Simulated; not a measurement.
The lawrencium ion Lr5+ is in [Rn] 5f12. Method: scalar-relativistic Kohn-Sham, BLYP, spin-polarised, spherical densities, finite nucleus; Fermi nuclear charge, rms radius of each element as measured or else 0.836 A^(1/3) + 0.57 fm; computed with a radial shooting solver on a logarithmic mesh with Libxc functionals. Open shells are filled with parallel spins first. One electron is removed from 6s, 6p, 5d, 5f in turn, with full relaxation. Which removal costs least, and what does each cost?

Answer. 5f 82.773 eV; 6p 93.340 eV; 6s 138.52 eV; 5d 232.55 eV. The 5f electron leaves first.

Time and hardware: 5 timed runs behind this needed 0.48 to 0.49 s of wall time each (median 0.48 s), on one thread (processor not recorded).
